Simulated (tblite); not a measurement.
Input of a run (GFN2-xTB geometry optimisation, gas phase (tblite 0.8.0)), started from a force field or distance geometry:
```
{"job": {"kind": "relax", "xc": "GFN2-xTB", "basis": "xTB"}, "charge": 0, "multiplicity": 1}
C     -2.795100     0.174900    -0.485800
Si    -1.038800    -0.319100    -0.364800
N     -0.260100     0.485400     0.927000
Si     1.379100     0.034700     1.030700
C      2.520600     0.168700    -0.394600
F      2.449000     1.388700    -0.997700
F      2.253600    -0.752200    -1.362700
F      3.821500    -0.012700    -0.027000
H     -2.896200     1.248600    -0.670500
H     -3.355600    -0.052200     0.439100
H     -3.305000    -0.348900    -1.307400
H     -0.941900    -1.777400    -0.082100
H     -0.318800     0.009700    -1.592000
H     -0.722400     0.261400     1.798500
H      1.343300    -1.344300     1.598600
H      1.859300     0.843600     2.197600
```

Output (eV, eV/Å):
```
step      E/eV     max force
  0    -788.06591    4.138
  1    -788.34558    1.682
  2    -788.43242    0.839
  3    -788.50461    0.962
  4    -788.57094    0.597
  5    -788.61245    0.576
  6    -788.65211    0.469
  7    -788.69476    0.609
  8    -788.72969    0.709
  9    -788.76034    0.591
 10    -788.78680    0.430
 11    -788.80341    0.419
 12    -788.81818    0.429
 13    -788.83356    0.359
 14    -788.84251    0.251
 15    -788.84708    0.206
 16    -788.85002    0.397
 17    -788.85389    0.199
 18    -788.85971    0.210
 19    -788.86436    0.324
 20    -788.86974    0.343
 21    -788.87405    0.261
 22    -788.87733    0.150
 23    -788.87961    0.103
 24    -788.88153    0.110
 25    -788.88327    0.098
 26    -788.88501    0.078
 27    -788.88672    0.100
 28    -788.88831    0.094
 29    -788.88979    0.079
 30    -788.89126    0.090
 31    -788.89271    0.095
 32    -788.89410    0.077
 33    -788.89535    0.078
 34    -788.89640    0.068
 35    -788.89729    0.082
 36    -788.89821    0.081
 37    -788.89938    0.088
 38    -788.90070    0.111
 39    -788.90177    0.089
 40    -788.90243    0.052
 41    -788.90292    0.054
 42    -788.90357    0.080
 43    -788.90444    0.093
 44    -788.90517    0.066
 45    -788.90551    0.035
 46    -788.90567    0.034
 47    -788.90583    0.038
 48    -788.90610    0.052
 49    -788.90647    0.052
 50    -788.90685    0.049
 51    -788.90715    0.042
 52    -788.90740    0.048
 53    -788.90769    0.053
 54    -788.90802    0.052
 55    -788.90841    0.056
 56    -788.90890    0.066
 57    -788.90956    0.076
 58    -788.91039    0.080
 59    -788.91118    0.049
 60    -788.91171    0.053
 61    -788.91207    0.054
 62    -788.91248    0.054
 63    -788.91304    0.059
 64    -788.91374    0.064
 65    -788.91453    0.081
 66    -788.91535    0.079
 67    -788.91612    0.054
 68    -788.91677    0.051
 69    -788.91726    0.070
 70    -788.91760    0.070
 71    -788.91803    0.065
 72    -788.91852    0.050
 73    -788.91929    0.059
 74    -788.91984    0.104
 75    -788.92041    0.081
 76    -788.92085    0.050
 77    -788.92103    0.037
 78    -788.92125    0.036
 79    -788.92140    0.043
 80    -788.92166    0.064
 81    -788.92203    0.070
 82    -788.92250    0.060
 83    -788.92293    0.047
 84    -788.92323    0.040
 85    -788.92342    0.036
 86    -788.92366    0.051
 87    -788.92420    0.060
 88    -788.92481    0.052
 89    -788.92519    0.045
 90    -788.92543    0.040
 91    -788.92562    0.035
 92    -788.92586    0.042
 93    -788.92615    0.046
 94    -788.92648    0.040
 95    -788.92681    0.041
 96    -788.92714    0.040
 97    -788.92745    0.035
 98    -788.92770    0.034
 99    -788.92786    0.026
100    -788.92797    0.024
101    -788.92807    0.026
102    -788.92821    0.028
103    -788.92839    0.030
104    -788.92861    0.031
105    -788.92882    0.030
106    -788.92901    0.037
107    -788.92915    0.030
108    -788.92928    0.027
109    -788.92940    0.023
110    -788.92955    0.023
111    -788.92974    0.028
112    -788.92996    0.033
113    -788.93024    0.036
114    -788.93056    0.039
115    -788.93089    0.035
116    -788.93120    0.039
117    -788.93141    0.039
118    -788.93158    0.034
119    -788.93177    0.037
120    -788.93209    0.042
121    -788.93239    0.045
122    -788.93270    0.043
123    -788.93287    0.027
124    -788.93297    0.030
125    -788.93304    0.027
126    -788.93316    0.027
127    -788.93325    0.033
128    -788.93334    0.028
129    -788.93343    0.022
130    -788.93350    0.016
131    -788.93354    0.012
132    -788.93356    0.012
133    -788.93357    0.008
```

Q: Summarise the run.

A: The energy falls by 0.868 eV over 133 L-BFGS steps, the largest force on an atom goes from 4.14 to 0.008 eV/Å, and the atoms move by 0.514 Å rms after alignment. The bond that changes most is Si4–C5 (SiH2 silicon to CF3 carbon), which lengthens by 0.104 Å. Bonds longer at the end by more than 0.005 Å: 4 of 15; shorter: 9. Among the angles that change most is Si2–N3–Si4, from 111.1° to 133.1°. Among the dihedrals that turn most is Si2–N3–Si4–H16, from 180° to 121°. The energy never rose by more than 1e-5 eV on the way. The first step brought 32 % of the lowering.

Q: What are the final bond lengths?

A: C1–Si2 1.896 Å, Si2–N3 1.767 Å, N3–Si4 1.710 Å, Si4–C5 1.935 Å, C5–F6 1.349 Å, C5–F7 1.350 Å, C5–F8 1.350 Å, C1–H9 1.086 Å, C1–H10 1.086 Å, C1–H11 1.085 Å, Si2–H12 1.465 Å, Si2–H13 1.461 Å, N3–H14 1.008 Å, Si4–H15 1.463 Å, Si4–H16 1.462 Å. Numbering counts from 1 in the input's order; the species is `C[SiH2]N[SiH2]C(F)(F)F`.

The run took 1.7 s wall on Arm Neoverse N1, one thread, shared host with 64 logical CPUs at a one-minute load of 61.

Its GFN2-xTB frequencies are all real (lowest 31 cm⁻¹). One conformer, not necessarily the lowest.

These are computed values.
